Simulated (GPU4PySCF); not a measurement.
Al2(mu-NH2)2(OMe)4 (C₄H₁₆Al₂N₂O₄), SMILES C[O][Al]([NH2])[O]C.C[O][Al]([NH2])[O]C (of the two monomers; the molecule is their bridged dimer), neutral, multiplicity 1. Atoms are numbered in the order given.

```xyz
28

Al     1.3080     0.0804    -0.4701
Al    -1.3102    -0.0746     0.4711
N      0.0289     1.3185     0.3013
H     -0.2408     2.0680    -0.3281
H      0.3176     1.7444     1.1748
O      2.5757    -0.3393     0.5874
C      3.8551     0.1666     0.8507
H      4.3107     0.6327    -0.0317
H      3.8288     0.9183     1.6490
H      4.5153    -0.6421     1.1791
O      1.5710     0.5908    -2.0739
C      2.4257     0.1960    -3.1111
H      2.6284     1.0457    -3.7702
H      3.3886    -0.1769    -2.7406
H      1.9735    -0.5961    -3.7205
N     -0.0328    -1.3121    -0.3046
H     -0.3224    -1.7345    -1.1795
H      0.2374    -2.0639     0.3218
O     -1.5647    -0.5847     2.0763
C     -2.4223    -0.1979     3.1140
H     -1.9793     0.6017     3.7202
H     -3.3907     0.1613     2.7441
H     -2.6128    -1.0483     3.7760
O     -2.5835     0.3431    -0.5808
C     -3.8509    -0.1855    -0.8579
H     -4.5193     0.6105    -1.2004
H     -3.8023    -0.9417    -1.6510
H     -4.3107    -0.6531     0.0216
```
Charge 0, spin multiplicity 1.

The structure is a stationary point at B3LYP-D3(BJ)/def2-TZVP. The isomer is the one that the SMILES or the coordinates give; other isomers of the formula were not compared. Other conformers were not sampled.

Computed with GPU4PySCF with CAM-B3LYP/def2-TZVPD.

Mulliken values depend strongly on the basis, most of all with diffuse functions as here. ESP charges are fitted to the potential on shells at 1.4 to 2.0 van der Waals radii. Atomic charges (e):

```json
[
 {"atom": "Al1", "Mulliken": "0.30", "IAO": "1.26", "MBIS": "1.99", "ESP fit": "1.32"},
 {"atom": "Al2", "Mulliken": "0.30", "IAO": "1.26", "MBIS": "2.00", "ESP fit": "1.37"},
 {"atom": "N3", "Mulliken": "-0.40", "IAO": "-0.85", "MBIS": "-1.59", "ESP fit": "-1.14"},
 {"atom": "H4", "Mulliken": "0.29", "IAO": "0.29", "MBIS": "0.48", "ESP fit": "0.34"},
 {"atom": "H5", "Mulliken": "0.30", "IAO": "0.28", "MBIS": "0.47", "ESP fit": "0.40"},
 {"atom": "O6", "Mulliken": "-0.33", "IAO": "-0.69", "MBIS": "-0.89", "ESP fit": "-0.59"},
 {"atom": "C7", "Mulliken": "-0.71", "IAO": "-0.17", "MBIS": "0.05", "ESP fit": "-0.01"},
 {"atom": "H8", "Mulliken": "0.28", "IAO": "0.11", "MBIS": "0.05", "ESP fit": "0.03"},
 {"atom": "H9", "Mulliken": "0.26", "IAO": "0.12", "MBIS": "0.05", "ESP fit": "0.04"},
 {"atom": "H10", "Mulliken": "0.26", "IAO": "0.14", "MBIS": "0.07", "ESP fit": "0.07"},
 {"atom": "O11", "Mulliken": "-0.33", "IAO": "-0.69", "MBIS": "-0.89", "ESP fit": "-0.58"},
 {"atom": "C12", "Mulliken": "-0.71", "IAO": "-0.17", "MBIS": "0.05", "ESP fit": "-0.05"},
 {"atom": "H13", "Mulliken": "0.26", "IAO": "0.14", "MBIS": "0.07", "ESP fit": "0.08"},
 {"atom": "H14", "Mulliken": "0.28", "IAO": "0.11", "MBIS": "0.05", "ESP fit": "0.04"},
 {"atom": "H15", "Mulliken": "0.26", "IAO": "0.12", "MBIS": "0.05", "ESP fit": "0.05"},
 {"atom": "N16", "Mulliken": "-0.40", "IAO": "-0.85", "MBIS": "-1.59", "ESP fit": "-1.10"},
 {"atom": "H17", "Mulliken": "0.30", "IAO": "0.28", "MBIS": "0.47", "ESP fit": "0.39"},
 {"atom": "H18", "Mulliken": "0.30", "IAO": "0.29", "MBIS": "0.48", "ESP fit": "0.32"},
 {"atom": "O19", "Mulliken": "-0.32", "IAO": "-0.69", "MBIS": "-0.89", "ESP fit": "-0.60"},
 {"atom": "C20", "Mulliken": "-0.71", "IAO": "-0.17", "MBIS": "0.05", "ESP fit": "-0.06"},
 {"atom": "H21", "Mulliken": "0.26", "IAO": "0.12", "MBIS": "0.05", "ESP fit": "0.05"},
 {"atom": "H22", "Mulliken": "0.28", "IAO": "0.11", "MBIS": "0.05", "ESP fit": "0.04"},
 {"atom": "H23", "Mulliken": "0.25", "IAO": "0.14", "MBIS": "0.07", "ESP fit": "0.08"},
 {"atom": "O24", "Mulliken": "-0.33", "IAO": "-0.69", "MBIS": "-0.89", "ESP fit": "-0.60"},
 {"atom": "C25", "Mulliken": "-0.71", "IAO": "-0.17", "MBIS": "0.05", "ESP fit": "0.00"},
 {"atom": "H26", "Mulliken": "0.25", "IAO": "0.14", "MBIS": "0.07", "ESP fit": "0.07"},
 {"atom": "H27", "Mulliken": "0.26", "IAO": "0.12", "MBIS": "0.05", "ESP fit": "0.03"},
 {"atom": "H28", "Mulliken": "0.28", "IAO": "0.11", "MBIS": "0.05", "ESP fit": "0.03"}
]
```
